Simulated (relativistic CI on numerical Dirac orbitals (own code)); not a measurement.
**Electric-dipole lines of Fm81+**

Calculated at this level of theory: Dirac-Coulomb-Breit CI, orbitals from a KLI potential per configuration, model QED, unscaled Slater integrals (own radial code, finite nucleus).

Configurations in the expansion (outside the closed core [Ne]): 3s²3p⁶3d, 3s²3p⁵3d², 3s3p⁶3d², 3s²3p⁶4s, 3s²3p⁶4p, 3s²3p⁶4d, 3s²3p⁵3d4s, 3s²3p⁶4f, 3s²3p⁵3d4p, 3s²3p⁵3d4d, 3s²3p⁵3d4f, 3s3p⁶3d4s, 3s²3p⁶5s, 3s²3p⁶5p, 3s3p⁶3d4p, 3p⁶3d²4p, 3s²3p⁶5d, 3s²3p⁶5f, 3s²3p⁶5g, 3s3p⁶3d4d, 3p⁶3d³, 3p⁵3d⁴, 3p⁵3d³4s, 3p⁶3d²4s, 3p⁵3d²4s², 3p⁶3d²4d, 3p⁵3d³4d, 3p⁵3d²4s4d. Double excitations out of closed p, d and f shells are left out; levels of such configurations are missing from the list, as are those of other unlisted configurations, and high levels can miss mixing partners. These lack a partner that the ground configuration has and come out too high: 3s²3p⁵3d4p, 3s²3p⁵3d4f.

| λ vac (nm) | Lower | Upper | A (s⁻¹) | log gf | S velocity/length |
| --- | --- | --- | --- | --- | --- |
| 0.22020 | 3s²3p⁶3d ²D5/2 [2] | 3s²3p⁵3d4d ²F°7/2 [297] | 5.15e+14 | 0.48 | 0.97 |
| 0.22020 | 3s²3p⁶3d ²D3/2 [1] | 3s²3p⁵3d4d ²D°3/2 [177] | 5.42e+14 | 0.20 | 0.96 |
| 0.22023 | 3s²3p⁶3d ²D3/2 [1] | 3s²3p⁵3d4d ²F°5/2 [176] | 6.42e+14 | 0.45 | 0.97 |
| 0.22026 | 3s²3p⁶3d ²D5/2 [2] | 3s²3p⁵3d4d ²P°3/2 [296] | 6.83e+14 | 0.30 | 0.97 |
| 0.22074 | 3s²3p⁶3d ²D5/2 [2] | 3s²3p⁵3d4d ²D°5/2 [289] | 3.97e+14 | 0.24 | 0.96 |
| 0.22966 | 3s²3p⁶3d ²D3/2 [1] | 3s²3p⁶4f ²F°5/2 [142] | 7.13e+14 | 0.53 | 1.00 |
| 0.22968 | 3s²3p⁵3d² ⁴D°3/2 [3] | 3s²3p⁵3d4f ⁴F5/2 [247] | 5.71e+14 | 0.43 | 0.98 |
| 0.22976 | 3s²3p⁵3d² ⁴F°5/2 [5] | 3s²3p⁵3d4f ⁴G7/2 [250] | 9.38e+14 | 0.77 | 0.98 |
| 0.22991 | 3s²3p⁵3d² ²G°7/2 [6] | 3s²3p⁵3d4f ²H9/2 [249] | 1.19e+15 | 0.97 | 0.98 |
| 0.22996 | 3s²3p⁵3d² ⁴D°1/2 [4] | 3s²3p⁵3d4f ⁴F3/2 [248] | 9.73e+14 | 0.49 | 0.97 |
| 0.22999 | 3s²3p⁵3d² ⁴G°9/2 [9] | 3s²3p⁵3d4f ²H11/2 [350] | 5.87e+14 | 0.75 | 0.98 |
| 0.23022 | 3s²3p⁵3d² ²G°7/2 [14] | 3s²3p⁵3d4f ²H9/2 [356] | 5.99e+14 | 0.68 | 0.98 |
| 0.23036 | 3s²3p⁵3d² ²F°7/2 [16] | 3s²3p⁵3d4f ⁴G9/2 [360] | 6.01e+14 | 0.68 | 0.98 |
| 0.23038 | 3s²3p⁵3d² ²G°9/2 [18] | 3s²3p⁵3d4f ²H11/2 [362] | 7.14e+14 | 0.83 | 0.98 |
| 0.23039 | 3s²3p⁵3d² ²H°11/2 [12] | 3s²3p⁵3d4f ²I13/2 [353] | 8.45e+14 | 0.97 | 0.98 |
| 0.23096 | 3s²3p⁵3d² ²P°3/2 [7] | 3s²3p⁵3d4f ²D5/2 [252] | 7.07e+14 | 0.53 | 0.99 |
| 0.24088 | 3s²3p⁵3d² ⁴G°11/2 [23] | 3s²3p⁵3d4f ⁴H13/2 [378] | 8.50e+14 | 1.01 | 0.98 |
| 0.24110 | 3s²3p⁵3d² ⁴F°9/2 [25] | 3s²3p⁵3d4f ⁴G11/2 [382] | 1.25e+15 | 1.12 | 0.98 |
| 0.24139 | 3s²3p⁵3d² ⁴G°11/2 [23] | 3s²3p⁵3d4f ⁴H13/2 [370] | 4.72e+14 | 0.76 | 0.98 |
| 0.24143 | 3s²3p⁶3d ²D5/2 [2] | 3s²3p⁶4f ²F°7/2 [144] | 7.60e+14 | 0.73 | 0.99 |
| 0.24172 | 3s²3p⁵3d² ⁴G°9/2 [9] | 3s²3p⁵3d4f ²H11/2 [260] | 6.37e+14 | 0.83 | 0.98 |
| 0.24194 | 3s²3p⁵3d² ⁴F°7/2 [10] | 3s²3p⁵3d4f ⁴F9/2 [262] | 5.90e+14 | 0.71 | 0.98 |
| 0.24202 | 3s²3p⁵3d² ⁴D°5/2 [8] | 3s²3p⁵3d4f ⁴D7/2 [254] | 6.74e+14 | 0.68 | 0.98 |
| 0.24204 | 3s²3p⁵3d² ²F°7/2 [26] | 3s²3p⁵3d4f ²G9/2 [375] | 8.13e+14 | 0.85 | 0.99 |
| 0.24210 | 3s²3p⁵3d² ²D°5/2 [30] | 3s²3p⁵3d4f ²F7/2 [393] | 1.03e+15 | 0.86 | 0.99 |
| 0.24219 | 3s²3p⁵3d² ²H°11/2 [12] | 3s²3p⁵3d4f ²I13/2 [264] | 6.39e+14 | 0.90 | 0.98 |
| 0.24250 | 3s²3p⁵3d² ²F°7/2 [16] | 3s²3p⁵3d4f ²H9/2 [271] | 5.62e+14 | 0.70 | 0.98 |
| 0.24259 | 3s²3p⁵3d² ²G°9/2 [18] | 3s²3p⁵3d4f ²H11/2 [277] | 5.97e+14 | 0.80 | 0.98 |
| 0.61809 | 3s²3p⁶3d ²D3/2 [1] | 3s²3p⁵3d² ²D°3/2 [34] | 7.47e+13 | 0.23 | 0.91 |
| 0.62230 | 3s²3p⁶3d ²D5/2 [2] | 3s²3p⁵3d² ²F°7/2 [42] | 4.51e+13 | 0.32 | 0.91 |

Terms are leading LS components. Brackets give the number of a level in order of energy, since labels repeat. The list gives strong lines, with weight on those to low levels, among the lowest 400 of 2719 levels, so that lines to higher ones, which can be the strongest, are missing. Levels whose partners in the same complex of configurations lie outside the list can be far off, and so can their lines. Rates are taken at the computed energies, electric ones in the length gauge. A velocity-to-length ratio far from 1 marks an uncertain rate.

At this charge energies of transitions that change n are usually good to better than 1 %, and those within a shell (Δn = 0) to a few per cent.

LS names give the leading component of a level, which can be under half, so a name can repeat, a term be missing and a line seem to break the LS rules.

Timing: the run behind this needed 2.3 s on one thread of Intel Xeon 6975P-C (Granite Rapids). The host was shared with other jobs.
